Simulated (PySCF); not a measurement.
Changes within a family of molecules, several properties at once.

PySCF, PBE0/def2-SVPD, density fitting, gas phase; each molecule at its own PBE0-D3(BJ)/def2-SVP geometry, one conformer. Singlet excitations by full TDDFT with frozen cores, triplets by Tamm–Dancoff TDDFT and ionisation energies by ΔSCF, from the lowest of the holes tried. 

Torsions of the conformers computed, which needn't be the lowest (atom-mapped SMILES):
- `[CH3:1][CH2:2][CH2:3][N+:4]([CH3:5])([CH3:6])[AlH3-:7]`: C1–C2–C3–N4 176°, C2–C3–N4–C5 -177°
- `[CH3:1][N+:2]([CH3:3])([AlH3-:4])[CH2:5][O:6][CH:7]([F:8])[F:9]`: C1–N2–C5–O6 -61°, N2–C5–O6–C7 174°, C5–O6–C7–F8 -173°
- `[CH3:1][N+:2]([CH3:3])([AlH3-:4])[CH2:5][B:6]([OH:7])[OH:8]`: C1–N2–C5–B6 159°, N2–C5–B6–O7 -16°, H–O7–B6–C5 -169°, H–O8–B6–C5 -3°
- `[CH3:1][C:2]#[C:3][CH2:4][N+:5]([CH3:6])([CH3:7])[AlH3-:8]`: C3–C4–N5–C6 -62°
- `[CH3:1][N+:2]([CH3:3])([AlH3-:4])[CH2:5][C:6]([F:7])([F:8])[F:9]`: C1–N2–C5–C6 -60°, N2–C5–C6–F7 -176°
- `[CH3:1][N+:2]([CH3:3])([AlH3-:4])[CH2:5][O:6][CH:7]=[O:8]`: C1–N2–C5–O6 -64°, N2–C5–O6–C7 -167°, C5–O6–C7–O8 -3°
- `[CH3:1][N+:2]([CH3:3])([AlH3-:4])[CH2:5][CH2:6][C:7]#[N:8]`: C1–N2–C5–C6 172°, N2–C5–C6–C7 177°
- `[CH3:1][N+:2]([CH3:3])([AlH3-:4])[CH2:5][CH:6]([F:7])[F:8]`: C1–N2–C5–C6 -175°, N2–C5–C6–F7 173°

Reference: `CCC[N+](C)(C)[AlH3-]`, with HOMO energy -7.25 eV, LUMO energy 0.27 eV, lowest singlet excitation 6.54 eV, lowest triplet excitation 6.15 eV, mean polarisability 103.6 au, dipole moment 5.08 D and vertical ionisation energy 9.39 eV.

Changes against it:

```
                  molecule  Δ HOMO energy (eV)  Δ LUMO energy (eV)  Δ lowest singlet excitation (eV)  Δ lowest triplet excitation (eV)  Δ mean polarisability (au)  Δ dipole moment (D)  Δ vertical ionisation energy (eV)
C[N+](C)([AlH3-])CC(F)(F)F               -0.43               -0.24                             -0.01                             -0.08                       -11.8                -2.15                              +0.46
    C[N+](C)([AlH3-])COC=O               -0.15               -0.85                             -0.68                             -0.86                        -6.3                -0.44                              +0.17
    C[N+](C)([AlH3-])CCC#N               -0.48               -0.40                             +0.04                             +0.03                        +1.3                -0.14                              +0.43
   C[N+](C)([AlH3-])CC(F)F               -0.39               -0.14                             +0.10                             +0.02                       -12.0                -0.92                              +0.41
```

Rows whose labels were lost:

```json
{"row": "P", "Δ HOMO energy (eV)": "+0.95", "Δ LUMO energy (eV)": "-0.77", "Δ lowest singlet excitation (eV)": "-1.49", "Δ lowest triplet excitation (eV)": "-1.20", "Δ mean polarisability (au)": "-2.4", "Δ dipole moment (D)": "+2.01", "Δ vertical ionisation energy (eV)": "-1.17"}
{"row": "Q", "Δ HOMO energy (eV)": "-0.07", "Δ LUMO energy (eV)": "-0.17", "Δ lowest singlet excitation (eV)": "-0.35", "Δ lowest triplet excitation (eV)": "-0.91", "Δ mean polarisability (au)": "+11.3", "Δ dipole moment (D)": "+0.91", "Δ vertical ionisation energy (eV)": "-0.23"}
{"row": "R", "Δ HOMO energy (eV)": "-0.38", "Δ LUMO energy (eV)": "-0.18", "Δ lowest singlet excitation (eV)": "+0.04", "Δ lowest triplet excitation (eV)": "-0.05", "Δ mean polarisability (au)": "-6.6", "Δ dipole moment (D)": "-2.23", "Δ vertical ionisation energy (eV)": "+0.41"}
```

Which row belongs to which of `C[N+](C)([AlH3-])COC(F)F`, `C[N+](C)([AlH3-])CB(O)O` and `CC#CC[N+](C)(C)[AlH3-]`?

P = `C[N+](C)([AlH3-])CB(O)O`, Q = `CC#CC[N+](C)(C)[AlH3-]` and R = `C[N+](C)([AlH3-])COC(F)F`. P and Q are told apart most clearly by the mean polarisability (-2.4 against +11.3 au); P and R are told apart most clearly by the dipole moment (+2.01 against -2.23 D); Q and R are told apart most clearly by the dipole moment (+0.91 against -2.23 D); R comes close to the labelled row of `C[N+](C)([AlH3-])CC(F)(F)F` in every column.

Cost: 8 timed runs behind this (TDDFT PBE0/def2-SVPD; inputs of 20 to 23 atoms) needed 4.3 to 10 min of wall time each (median 7 min), on one thread of various Arm Neoverse and Intel Xeon processors. The hosts were shared with other jobs.
